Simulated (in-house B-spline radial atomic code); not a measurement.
Ac⁺. Computed with a B-spline radial atomic code. Model: all-electron spherical atom, spin shells full or empty, radial basis limit, no spin-orbit coupling, Breit or QED, empty-state partial waves extrapolated as (l+1/2)^-4, RPA, G0W0 and static COHSEX of the highest shell as one setting changes (uncorrelated shells keep exact exchange).

Empty levels are discrete states of a finite basis, so the steps are uneven.

Without the two-electron picture change, core correlation of heavy ions comes too large.

Given: element Ac; charge 1; filled core Rn; hamiltonian one-electron scalar X2C; mean-field start Hartree-Fock; highest l of empty states 9; nuclear rms radius 5.6697 fm; lowest nl shells left uncorrelated 12; highest mean-field shell 7s; box radius 23.78 bohr.

Shell: 7s 1 1 (electrons up and down).

```tsv
highest empty level kept (hartree)	RPA correlation energy (hartree)	G0W0 level (eV)	G0W0 minus most complete (meV)	COHSEX level (eV)	linearised minus solved G0W0 (meV)
1.33	-0.37528	-11.576	240.8	-12.323	0.5
2.67	-0.5187	-11.676	140.5	-12.522	0.6
4.67	-0.64271	-11.73	86.4	-12.641	0.7
8	-0.75731	-11.768	48.6	-12.73	0.7
13.33	?	?	?	?	?
24	-0.90731	-11.807	10.3	-12.823	0.7
40	-0.94787	-11.813	3.9	-12.841	0.7
80	?	?	?	?	?
160	-0.97609	-11.817	0.3	-12.852	0.7
333.33	-0.97728	-11.817	0.1	-12.853	0.7
800	-0.97779	-11.817	0	-12.853	0.7
2666.7	-0.9779	-11.817	0	-12.853	0.7
```

(1) What follows for highest empty level kept = 80?

(2) What follows for highest empty level kept = 13.33?

Results:

(1) RPA correlation energy -0.97034 hartree; G0W0 level -11.816 eV; G0W0 minus most complete 1.3 meV; COHSEX level -12.849 eV; linearised minus solved G0W0 0.7 meV.

(2) RPA correlation energy -0.84675 hartree; G0W0 level -11.792 eV; G0W0 minus most complete 24.7 meV; COHSEX level -12.786 eV; linearised minus solved G0W0 0.7 meV.

Cost: 12 timed runs behind this took 1.1 to 1.6 s of wall time each (median 1.4 s), on one thread of Arm Neoverse V1. The hosts were shared with other jobs.
